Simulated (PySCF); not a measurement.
Excitations are Tamm–Dancoff values on a coarser integration grid. The basis has no diffuse functions, so Rydberg states are missing or too high.

Cartesian coordinates (Å):
```xyz
5

B      0.6873    -0.0102    -0.2207
B      2.3282     0.0094    -0.7607
C     -0.6315    -0.0034     0.2065
H     -1.2348     0.8998     0.2280
H     -1.1492    -0.8955     0.5469
```
Charge 0, multiplicity 1.

What total energy, T1 excitation (TDA) and S1 excitation (TDA) does TPSSh-D3(BJ)/def2-TZVP // B3LYP-D3(BJ)/def2-TZVP run with PySCF give?


* **total energy**: -88.8273 Ha
* **T1 excitation (TDA)**: 0.78 eV
* **S1 excitation (TDA)**: 1.06 eV
